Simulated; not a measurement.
Reactions of CH5BFNOSi, SMILES `OC1(F)NB1[SiH3]`.

Gas-phase electronic energies from the program, PBE0-D4/def2-TZVP geometries. CBS: MP2 limit from def2 TZ/QZ plus the TZ coupled-cluster correction, frozen cores. This one scheme is used for every species, atoms too. Functionals use def2-TZVPP. Open shells (•) are unrestricted, without spin–orbit coupling. Spin–orbit coupling would lower the free atoms: a little for B, C, F, O, Si. def2 core potentials past Kr. Bonds to Sb are less sure, by a few kJ/mol each and by 10 to 20 or more in all where they break to atoms, as the def2 sets lack core-valence functions. One conformer a species, not always the lowest.

| reaction | ωB97M-V (kcal/mol) | r2SCAN-D4 (kcal/mol) | ωB97X-V (kcal/mol) |
| --- | --- | --- | --- |
| `OC1(F)NB1[SiH3]` + `COB(N)O` → `COB(N)O[SiH3]` + `OC1(F)BN1` | -21.8 | -19.9 | -20.9 |
| `OC1(F)NB1[SiH3]` + `CNCS` → `CNCS[SiH3]` + `OC1(F)BN1` | -16.4 | -17.0 | -15.3 |
| `OC1(F)NB1[SiH3]` + `OC(O)=S` → `OC(=S)O[SiH3]` + `OC1(F)BN1` | -23.3 | -21.2 | -22.2 |
| `OC1(F)NB1[SiH3]` + `O[CH2][AlH][Cl]` → `[SiH3]O[CH2][AlH][Cl]` + `OC1(F)BN1` | -23.8 | -22.7 | -22.7 |
| `OC1(F)NB1[SiH3]` + `NCS` → `OC1(F)BN1` + `NC([SiH3])S` | 0.0 | 1.9 | 1.4 |
| `OC1(F)NB1[SiH3]` + H₂ → `OC1(F)BN1` + SiH₄ | -6.0 | -3.7 | -5.5 |
| `OC1(F)NB1[SiH3]` + `OC(O)[SiH3]` → `OC([SiH3])O[SiH3]` + `OC1(F)BN1` | -20.8 | -18.9 | -19.8 |
| `OC1(F)NB1[SiH3]` → `OC1(F)BN1` + `[SiH2]` | 54.4 | 61.9 | 58.9 |
| `OC1(F)NB1[SiH3]` + `[NH2][SbH][OH]` → `[OH][SbH][NH][SiH3]` + `OC1(F)BN1` | -15.3 | -13.2 | -14.1 |
| `OC1(F)NB1[SiH3]` → B• + C• + F• + 5 H• + N• + O• + Si• | 962.2 | 961.6 | 963.7 |

Question: Give the CCSD(T)/CBS values in the same order. (An estimate is asked.)

Answer: The calculation gave: -21.4, -16.1, -23.0, -23.3, 0.8, -4.9, -20.1, 56.3, -15.1, 952.9 kcal/mol.

Largest T1 diagnostic: 0.016, for `OC(O)=S`.

Wall times of runs on species here (2 to 14 atoms): PBE0-D4/def2-TZVPP single point (19 runs), 0.05 to 4.9 s each on 2 to 4 threads, plus one NVIDIA H100 GPU for one of the runs; CCSD(T)/def2-TZVPP single point (19 runs), 0.1 s to 7.1 min each on 2 to 4 threads, plus one NVIDIA H100 GPU for one of the runs. They ran on various AMD EPYC, Arm Neoverse and Intel Xeon processors (where recorded). Some hosts and some GPUs were shared, and the program was a development build.
